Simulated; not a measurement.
At20+, configuration [Kr] 4d10 4f14 5s2 5p3 (the NIST ground configuration).

Method: scalar-relativistic Kohn-Sham, BLYP, spin-polarised, spherical densities, finite nucleus; open shells are filled with parallel spins first (spin-orbit coupling, left out, can overturn this in heavy ions); Fermi nuclear charge, rms radius 5.5391 fm; computed with a radial shooting solver on a logarithmic mesh with Libxc functionals.

Energy parts (Ry):
total: -45426.1973
kinetic: 51900.3030
electron-nucleus: -111569.5672
Hartree: 15032.8855
exchange-correlation: -789.8187

Orbitals (lengths in bohr, moments of r in powers of bohr; <r^-3> diverges for s and p1/2; r(90%) holds 90 % of the orbital's charge):
orbital  occ.  eigenvalue (Ry)  <1/r>      <r>  <r^-3>  r(90%)
1s up       1        -7080.872  107.2  0.01529       -  0.0281
1s down     1        -7080.817  107.2  0.01529       -  0.0281
2s up       1        -1312.047  25.22  0.06430       -   0.100
2s down     1        -1312.019  25.22  0.06430       -   0.100
2p up       3        -1121.630  21.86  0.05881   34200  0.0960
2p down     3        -1121.586  21.86  0.05881   34190  0.0960
3s up       1        -345.4661  9.345   0.1658       -   0.243
3s down     1        -345.4321  9.345   0.1658       -   0.243
3p up       3        -291.3956  8.381   0.1683    8056   0.252
3p down     3        -291.3572  8.381   0.1683    8055   0.252
3d up       5        -238.7283  7.843   0.1526   955.6   0.236
3d down     5        -238.6906  7.843   0.1526   955.6   0.236
4s up       1        -106.4217  4.058   0.3619       -   0.518
4s down     1        -106.3565  4.058   0.3619       -   0.518
4p up       3        -88.61595  3.635   0.3862    2045   0.558
4p down     3        -88.54561  3.636   0.3860    2046   0.557
4d up       5        -68.78176  3.287   0.4021   218.2   0.596
4d down     5        -68.69958  3.291   0.4015   218.7   0.594
4f up       7        -47.06699  2.943   0.4056   47.04   0.632
4f down     7        -46.96990  2.950   0.4042   47.26   0.629
5s up       1        -44.30747  1.890   0.7350       -    1.03
5s down     1        -43.89383  1.897   0.7338       -    1.03
5p up       3        -38.37796  1.703   0.7992   547.3    1.12
5p down     0        -37.94472  1.704   0.7998   549.0    1.12

The highest occupied level is 5p up at -522.16 eV. Spin moment in Bohr magnetons: 3. The electron density at the nucleus is 3.81e+06 e/bohr^3 (large components only). The density falls to 0.001 e/bohr^3 at r = 1.71 bohr. For comparison, the ionisation energy in NIST's Atomic Spectra Database is 540 eV (theoretical). In exact Kohn-Sham theory the highest level is minus the ionisation energy, but local and semilocal functionals leave it too shallow, through self-interaction and a potential that decays too fast; potentials with the right tail come closer.

The run behind this needed 0.27 s (wall time) on one thread (processor not recorded).
